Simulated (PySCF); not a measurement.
## Core-level binding energies of B(NHMe2)H3

Species: B(NHMe2)H3, C2H10BN.
Z-matrix (Å and degrees, PBE0-D3(BJ)/def2-SVP geometry), rows numbered from 1:
```
B 
N   1  1.6314
C   2  1.4666  1  111.85
C   2  1.4670  1  111.83  3  -126.66
H   2  1.0214  1  104.52  3   116.67
H   3  1.0964  2  108.92  1    56.39
H   3  1.0980  2  108.32  1   -61.07
H   3  1.1015  2  111.43  1   178.24
H   4  1.1014  2  111.39  1  -177.88
H   4  1.0964  2  108.91  1   -56.08
H   4  1.0980  2  108.32  1    61.42
H   1  1.2260  2  105.65  3   -56.80
H   1  1.2262  2  105.63  3  -176.69
H   1  1.2272  2  105.65  3    63.21
```

Computed with delta-SCF UKS SCAN, pcX-2 on the ionised atom, pcseg-1 elsewhere, spin-free X2C in PySCF 2.14.0. Binding energies are ΔSCF values: E(core-ionised, relaxed orbitals) − E(ground state) at a fixed geometry, referred to the vacuum level.

Problem. What binding energy does each computed site have?

Solution. 
```json
{"atom(s)": "N2", "bonded to": "2 C, H and B", "level": "N 1s", "binding energy (eV)": "407.24", "count": "1"}
{"atom(s)": "C3/C4", "bonded to": "N and 3 H", "level": "C 1s", "binding energy (eV)": "292.32", "count": "2"}
{"atom(s)": "B1", "bonded to": "N and 3 H", "level": "B 1s", "binding energy (eV)": "193.55", "count": "1"}
```

Problem. Give the binding energy of C 1s of C3/C4 in hartree and in kJ/mol.

Solution. 292.32 eV = 10.7426 Eh = 28205 kJ/mol.

Problem. Which effective nuclear charge Zeff reproduces each element's mean 1s value in the hydrogen-like formula E = 13.606 eV × Zeff²?

Solution. B (Z = 5): mean 193.6 eV, Zeff = 3.77, Z − Zeff = 1.23; C (Z = 6): mean 292.3 eV, Zeff = 4.64, Z − Zeff = 1.36; N (Z = 7): mean 407.2 eV, Zeff = 5.47, Z − Zeff = 1.53. Means run over the listed sites, weighted by atom count.

The first atom of each set that the bonding makes equivalent was ionised and stands for the set. Geometry: PBE0-D3(BJ)/def2-SVP; no solvent, vibrations or thermal averaging.

Time and hardware: the PySCF run behind this (14 atoms in its input) took 42 s of wall time on one thread of AMD EPYC, with a peak memory of 0.52 GiB. The host was shared with other jobs.
